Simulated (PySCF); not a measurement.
Isomers of C5H3F2N.

All values: CAM-B3LYP/def2-SVPD (PySCF) at GFN2-xTB geometries, gas phase, one conformer each. Core orbitals are frozen in the response; Δα² is half the sum of the squared differences of the principal polarisabilities.

Task: Rank by HOMO energy, lowest first.
A. `N#C[C@@]1(F)C/C1=C/F`
B. `Fc1c(F)cccn1`
C. `FC1=CC(F)=NC=C1`

Result: A (-9.89 eV), C (-9.35 eV), B (-9.07 eV).

Task: Rank by polarisability anisotropy Δα, highest first.
A. `N#C[C@@]1(F)C/C1=C/F`
B. `[CH2:1]=[C:2]([F:3])/[C:4]([F:5])=[CH:6]\[C:7]#[N:8]` with C1–C2–C4–F5 0°
C. 2,6-difluoropyridine, `c1c(F)nc(cc1)F`

Result: B (9.61 Å³), C (5.43 Å³), A (3.72 Å³).

Task: Rank by dipole moment, lowest first.
A. `[CH2:1]=[C:2]([F:3])/[C:4]([F:5])=[CH:6]\[C:7]#[N:8]` with C1–C2–C4–F5 0°
B. `Fc1ccnc(F)c1` (2,4-difluoropyridine)
C. `N#C[C@@]1(F)C/C1=C/F`
D. `Fc1cccc(F)n1` (2,6-difluoropyridine)
E. `c1(ncc(F)cc1)F` (2,5-difluoropyridine)
F. 3,5-difluoropyridine (`Fc1cncc(F)c1`)

Result: F (0.77 D), B (2.07 D), E (2.40 D), D (3.99 D), A (4.25 D), C (4.72 D).

All values together:

| SMILES | μ (D) | HOMO (eV) | LUMO (eV) | α (Å³) | Δα (Å³) |
| --- | --- | --- | --- | --- | --- |
| C=C(F)/C(F)=C\C#N | 4.25 | -9.09 | -1.54 | 10.62 | 9.61 |
| Fc1cccnc1F | 3.68 | -9.07 | -0.29 | 9.25 | 5.49 |
| Fc1ccnc(F)c1 | 2.07 | -9.35 | -0.14 | 9.19 | 5.35 |
| Fc1cncc(F)c1 | 0.77 | -9.09 | -0.32 | 9.21 | 5.51 |
| N#C[C@@]1(F)C/C1=C/F | 4.72 | -9.89 | -0.35 | 9.33 | 3.72 |
| Fc1ccc(F)nc1 | 2.40 | -8.98 | -0.42 | 9.19 | 5.45 |
| Fc1cccc(F)n1 | 3.99 | -9.08 | -0.25 | 9.22 | 5.43 |

Conformers: `[CH2:1]=[C:2]([F:3])/[C:4]([F:5])=[CH:6]\[C:7]#[N:8]` with C1–C2–C4–F5 0°.

Run times: 7 timed runs behind this (TDDFT CAM-B3LYP/def2-SVPD; inputs of 11 atoms) took 25 to 51 s of wall time each (median 33 s), on one thread of Arm Neoverse V2 (where recorded). Some hosts were shared, so the times are rough.
